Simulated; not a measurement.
```yaml
crystal:
  periodic: [false, false, false]
  atoms:
    - {symbol: F, position_ang: [-2.609830, -1.043109, 2.687646]}
    - {symbol: Si, position_ang: [-1.713328, -1.600050, 1.508507]}
    - {symbol: F, position_ang: [-2.104058, -3.078951, 1.102997]}
    - {symbol: C, position_ang: [0.066936, -1.314195, 1.709496]}
    - {symbol: C, position_ang: [1.178421, -0.831465, 1.444416]}
    - {symbol: Si, position_ang: [2.571184, 0.109778, 0.679692]}
    - {symbol: F, position_ang: [3.171866, 1.165920, 1.698671]}
    - {symbol: F, position_ang: [3.678293, -0.873094, 0.111489]}
    - {symbol: C, position_ang: [1.666266, 0.952701, -0.692009]}
    - {symbol: C, position_ang: [0.795936, 1.350436, -1.481388]}
    - {symbol: Si, position_ang: [-0.868042, 1.489801, -2.190838]}
    - {symbol: F, position_ang: [-1.523879, 2.924175, -2.061763]}
    - {symbol: F, position_ang: [-1.018732, 0.888704, -3.646923]}
    - {symbol: C, position_ang: [-1.536828, 0.326974, -0.910707]}
    - {symbol: C, position_ang: [-1.754196, -0.467616, 0.040704]}
basis:
  gaussian: {orbitals: def2-TZVP, initial_orbitals: start.molden}
total_charge: 1
magnetization: {spin_polarized: true, initial_magnetization: 1}
hamiltonian: {xc: pbe0, dispersion: d4}
scf: {omitted_lower_state_checks: [starts]}
output: {orbitals: {seedname: orbitals}}
```

The file start.molden holds the orbitals of an earlier run on this structure, at another level or in another basis.

```sh
$ dft run in.yaml --threads 4 --pin off --events-out ev --progress --plain --max-ram 6963MiB
```

Q: Does this run fit into the memory that it is given?

A: No. It has 483 basis functions, and the program plans for 8 GiB where 7 GiB are given.

Time and hardware: the PBE0-D4/def2-TZVP single point behind this (15 atoms in its input) lasted 9 s of wall time on 4 threads of Arm Neoverse V1. The host was shared, so the time is rough. The program was a development build.
